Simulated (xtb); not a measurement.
xtb input (GFN1-xTB):

```bash
xtb mol.xyz --gfn 1 --sp --chrg 0 --uhf 1
```
mol.xyz:
```
17

C      2.95174022     0.07416999    -0.26875789
C      1.70843588    -0.35512084     0.50494598
C      0.42237823     0.25344306    -0.04716085
C     -0.83436432    -0.17528209     0.73806860
C     -2.11189401     0.36570354     0.20598170
O     -2.57499346    -0.07671520    -1.00860608
H      2.88262400    -0.22134468    -1.31842266
H      3.85579767    -0.37623794     0.14519872
H      3.07673675     1.15916090    -0.23990767
H      1.81621641    -0.07410780     1.55778132
H      1.62575247    -1.44705639     0.49001765
H      0.30399950    -0.02886424    -1.09811990
H      0.49455152     1.34537663    -0.03192880
H     -0.72976786     0.13810008     1.78064872
H     -0.87763531    -1.27396759     0.75513544
H     -2.41809133     1.38547922     0.39883567
H     -2.24801234    -0.97029870    -1.16885518
```

Output:

```
           -------------------------------------------------
          |                Calculation Setup                |
           -------------------------------------------------

           -------------------------------------------------
          |                 G F N 1 - x T B                 |
           -------------------------------------------------

        Reference                      10.1021/acs.jctc.7b00118
      * Hamiltonian:
        H0-scaling (s, p, d)           1.850000    2.250000    2.000000
        zeta-weighting                 0.000000
      * Dispersion:
        s8                             2.400000
        a1                             0.630000
        a2                             5.000000
        s9                             0.000000
      * Repulsion:
        kExp                           1.500000
        rExp                           1.000000
      * Coulomb:
        alpha                          2.000000
        third order                    atomic
        anisotropic                    false
      * Halogen bond correction:
        rad-scale                      1.300000
        damping                        0.440000

          ...................................................
          :                      SETUP                      :
          :.................................................:
          :  # basis functions                  46          :
          :  # atomic orbitals                  46          :
          :  # shells                           34          :
          :  # electrons                        37          :
          :  # halogen bonds                     0          :
          :  max. iterations                   250          :
          :  Hamiltonian                  GFN1-xTB          :
          :  restarted?                      false          :
          :  GBSA solvation                  false          :
          :  PC potential                    false          :
          :  electronic temp.          300.0000000     K    :
          :  accuracy                    1.0000000          :
          :  -> integral cutoff          0.2500000E+02      :
          :  -> integral neglect         0.1000000E-07      :
          :  -> SCF convergence          0.1000000E-05 Eh   :
          :  -> wf. convergence          0.2000000E-04 e    :
          :  Broyden damping             0.4000000          :
          :  net charge                          0          :
          :  unpaired electrons                  1          :
          ...................................................

 iter      E             dE          RMSdq      gap      omega  full diag
   1    -21.3529851 -0.213530E+02  0.770E+00    3.69       0.0  T
   2    -21.3769452 -0.239601E-01  0.467E+00    4.53       1.0  T
   3    -21.3777998 -0.854619E-03  0.445E-01    5.09       1.0  T
   4    -21.3787707 -0.970906E-03  0.385E-02    4.95       1.0  T
   5    -21.3787845 -0.137259E-04  0.926E-03    4.93       2.6  T
   6    -21.3787849 -0.402049E-06  0.298E-03    4.92       8.1  T
   7    -21.3787849 -0.460539E-07  0.551E-04    4.92      44.0  T
   8    -21.3787849 -0.254391E-08  0.696E-05    4.92     348.7  T
   9    -21.3787849 -0.299742E-10  0.110E-05    4.92    2210.5  T

   *** convergence criteria satisfied after 9 iterations ***

         #    Occupation            Energy/Eh            Energy/eV
      -------------------------------------------------------------
         1        2.0000           -0.7868357             -21.4109
       ...           ...                  ...                  ...
        13        2.0000           -0.5160629             -14.0428
        14        2.0000           -0.4942615             -13.4495
        15        2.0000           -0.4894544             -13.3187
        16        2.0000           -0.4821704             -13.1205
        17        2.0000           -0.4713575             -12.8263
        18        2.0000           -0.4696968             -12.7811
        19        1.0000           -0.3154588              -8.5841 (HOMO)
        20                         -0.1345990              -3.6626 (LUMO)
        21                         -0.1290761              -3.5123
        22                         -0.1185021              -3.2246
        23                         -0.1007085              -2.7404
        24                         -0.0908180              -2.4713
       ...                                ...                  ...
        46                          0.4696604              12.7801
      -------------------------------------------------------------
                  HL-Gap            0.1808598 Eh            4.9214 eV
             Fermi-level           -0.3088033 Eh           -8.4030 eV

 SCC (total)                   0 d,  0 h,  0 min,  0.013 sec
 SCC setup                      ...        0 min,  0.000 sec (  0.784%)
 Dispersion                     ...        0 min,  0.000 sec (  0.534%)
 classical contributions        ...        0 min,  0.000 sec (  0.182%)
 integral evaluation            ...        0 min,  0.003 sec ( 24.082%)
 iterations                     ...        0 min,  0.003 sec ( 24.756%)
 molecular gradient             ...        0 min,  0.006 sec ( 48.329%)
 printout                       ...        0 min,  0.000 sec (  1.214%)

         :::::::::::::::::::::::::::::::::::::::::::::::::::::
         ::                     SUMMARY                     ::
         :::::::::::::::::::::::::::::::::::::::::::::::::::::
         :: total energy             -21.140192283794 Eh    ::
         :: gradient norm              0.020290319597 Eh/a0 ::
         :: HOMO-LUMO gap              4.921444818947 eV    ::
         ::.................................................::
         :: SCC energy               -21.378784923936 Eh    ::
         :: -> electrostatic           0.034885934620 Eh    ::
         :: repulsion energy           0.244201954094 Eh    ::
         :: dispersion energy         -0.005609313952 Eh    ::
         :: halogen bond corr.         0.000000000000 Eh    ::
         :: add. restraining           0.000000000000 Eh    ::
         :: total charge              -0.000000000000 e     ::
         :::::::::::::::::::::::::::::::::::::::::::::::::::::

           -------------------------------------------------
          |                Property Printout                |
           -------------------------------------------------

    * Orbital Energies and Occupations

         #    Occupation            Energy/Eh            Energy/eV
      -------------------------------------------------------------
         1        2.0000           -0.7868357             -21.4109
       ...           ...                  ...                  ...
         7        2.0000           -0.5890098             -16.0278
         8        2.0000           -0.5718457             -15.5607
         9        2.0000           -0.5609168             -15.2633
        10        2.0000           -0.5543417             -15.0844
        11        2.0000           -0.5361374             -14.5890
        12        2.0000           -0.5251887             -14.2911
        13        2.0000           -0.5160629             -14.0428
        14        2.0000           -0.4942615             -13.4495
        15        2.0000           -0.4894544             -13.3187
        16        2.0000           -0.4821704             -13.1205
        17        2.0000           -0.4713575             -12.8263
        18        2.0000           -0.4696968             -12.7811
        19        1.0000           -0.3154588              -8.5841 (HOMO)
        20                         -0.1345990              -3.6626 (LUMO)
        21                         -0.1290761              -3.5123
        22                         -0.1185021              -3.2246
        23                         -0.1007085              -2.7404
        24                         -0.0908180              -2.4713
        25                         -0.0859842              -2.3397
        26                         -0.0789819              -2.1492
        27                         -0.0603365              -1.6418
        28                         -0.0538452              -1.4652
        29                         -0.0412015              -1.1211
        30                         -0.0346932              -0.9441
       ...                                ...                  ...
        46                          0.4696604              12.7801
      -------------------------------------------------------------
                  HL-Gap            0.1808598 Eh            4.9214 eV
             Fermi-level           -0.3088033 Eh           -8.4030 eV

  Mulliken/CM5 charges         n(s)   n(p)   n(d)
     1C    -0.08368 -0.23457   1.007  3.077  0.000
     2C    -0.03935 -0.15183   1.027  3.012  0.000
     3C    -0.04258 -0.15256   1.035  3.008  0.000
     4C    -0.06272 -0.16747   1.036  3.027  0.000
     5C     0.12883  0.08936   1.030  2.841  0.000
     6O    -0.50238 -0.70980   1.695  4.807  0.000
     7H     0.02785  0.07929   0.972  0.000  0.000
     8H     0.03007  0.08103   0.970  0.000  0.000
     9H     0.02852  0.07998   0.971  0.000  0.000
    10H     0.02256  0.07740   0.977  0.000  0.000
    11H     0.02086  0.07568   0.979  0.000  0.000
    12H     0.02535  0.08226   0.975  0.000  0.000
    13H     0.02521  0.08099   0.975  0.000  0.000
    14H     0.02788  0.08361   0.972  0.000  0.000
    15H     0.02201  0.07865   0.978  0.000  0.000
    16H     0.02644  0.08991   0.974  0.000  0.000
    17H     0.34514  0.51807   0.655  0.000  0.000

Wiberg/Mayer (AO) data.
largest (>0.10) Wiberg bond orders for each atom

 ---------------------------------------------------------------------------
     #   Z sym  total        # sym  WBO       # sym  WBO       # sym  WBO
 ---------------------------------------------------------------------------
     1   6 C    3.996 --     2 C    1.016     7 H    0.988     9 H    0.988
                             8 H    0.986
     2   6 C    3.997 --     1 C    1.016     3 C    1.006    11 H    0.980
                            10 H    0.980
     3   6 C    3.993 --     2 C    1.006    13 H    0.980    12 H    0.980
                             4 C    0.962
     4   6 C    3.995 --     5 C    1.048    14 H    0.975    15 H    0.969
                             3 C    0.962
     5   6 C    3.264 --     6 O    1.147     4 C    1.048    16 H    0.979
     6   8 O    2.072 --     5 C    1.147    17 H    0.872
     7   1 H    1.004 --     1 C    0.988
     8   1 H    1.004 --     1 C    0.986
     9   1 H    1.004 --     1 C    0.988
    10   1 H    1.006 --     2 C    0.980
    11   1 H    1.007 --     2 C    0.980
    12   1 H    1.008 --     3 C    0.980
    13   1 H    1.009 --     3 C    0.980
    14   1 H    1.012 --     4 C    0.975
    15   1 H    1.011 --     4 C    0.969
    16   1 H    1.011 --     5 C    0.979
    17   1 H    0.895 --     6 O    0.872
 ---------------------------------------------------------------------------

Topologies differ in total number of bonds
Writing topology from bond orders to xtbtopo.mol

 dipole moment from electron density (au)
     X       Y       Z
   0.6918  -0.6105   0.2246  total (Debye):    2.414

           -------------------------------------------------
          | TOTAL ENERGY              -21.140192283794 Eh   |
          | GRADIENT NORM               0.020290319597 Eh/α |
          | HOMO-LUMO GAP               4.921444818947 eV   |
           -------------------------------------------------

------------------------------------------------------------------------
------------------------------------------------------------------------
 total:
Note: The following floating-point exceptions are signalling: IEEE_DENORMAL
normal termination of xtb
 SCF:
```
